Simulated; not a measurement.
The gradient vanishes at this geometry of HfH4 (point group C4v).

```xyz
5

Hf     0.0000     0.0000     0.5185
H      1.7523     0.0000    -0.1296
H      0.0000     1.7523    -0.1296
H     -1.7523     0.0000    -0.1296
H      0.0000    -1.7523    -0.1296
```
Charge 0, spin multiplicity 1.

Task: Is this stationary point a minimum or a saddle point for Hartree-Fock/def2-TZVP with def2 ECPs, restricted as run? Give the evidence from the Hessian.

Result: First-order saddle, 419i cm⁻¹. Modes (cm⁻¹): 419i, 450, 450, 588, 920, 1674, 1674, 1694, 1828. The lowest imaginary mode moves mainly H2, H3, H4, H5. Stepping along it and relaxing lowers the energy by 45.7 kcal/mol: the bonds are kept, in a shape that is tetrahedral (that point against this one: sorted bond angles differing by up to 30°), and the point group is then Td (minimum). Spin–orbit coupling is left out, which matters for heavy atoms.
